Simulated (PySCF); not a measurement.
Here is a job for PySCF.
```python
from pyscf import gto, scf, dft

mol = gto.Mole()
mol.atom = '''
    O     1.51152948    0.46643886   -1.24309723
    S     0.62912650    0.24409693   -0.15893908
    O     1.27185554    0.70569780    1.20618995
    C    -0.98062429    1.07394080   -0.20980790
    C    -1.93264431   -0.10768255   -0.28481530
    C    -1.34456367   -1.23699743    0.57124462
    C     0.08377631   -1.46043585    0.11289643
    H     2.18642629    1.01690896    1.19639492
    H    -1.01882340    1.73861810   -1.06683965
    H    -1.07813283    1.63362773    0.71664594
    H    -2.03764828   -0.44275329   -1.31783511
    H    -2.92128192    0.16891887    0.08009021
    H    -1.35807917   -0.95174420    1.62418067
    H    -1.93697440   -2.14443754    0.45965375
    H     0.72363159   -1.93507359    0.84927960
    H     0.15211376   -1.97965890   -0.84039368
'''
mol.basis = 'sto-3g'
mol.charge = 1
mol.verbose = 4
mol.build()

mf = dft.RKS(mol)
mf.xc = 'blyp'
mf = mf.density_fit(auxbasis='def2-universal-jkfit')
mf.kernel()
```

Task: What does this run give for the HOMO-LUMO gap, total energy, HOMO energy, Mulliken (on the basis functions themselves) charges in atom order, number of basis functions?

Result: 
The HOMO-LUMO gap comes out as 5.99 eV and the total energy comes out as -697.4590 Eh. The HOMO energy comes out as -9.41 eV and the Mulliken (on the basis functions themselves) charges in atom order comes out as O1 -0.33, S2 1.08, O3 -0.33, C4 -0.23, C5 -0.15, C6 -0.15, C7 -0.23, H8 0.28, H9 0.15, H10 0.14, H11 0.11, H12 0.13, H13 0.11, H14 0.13, H15 0.15, H16 0.14. The number of basis functions comes out as 48.
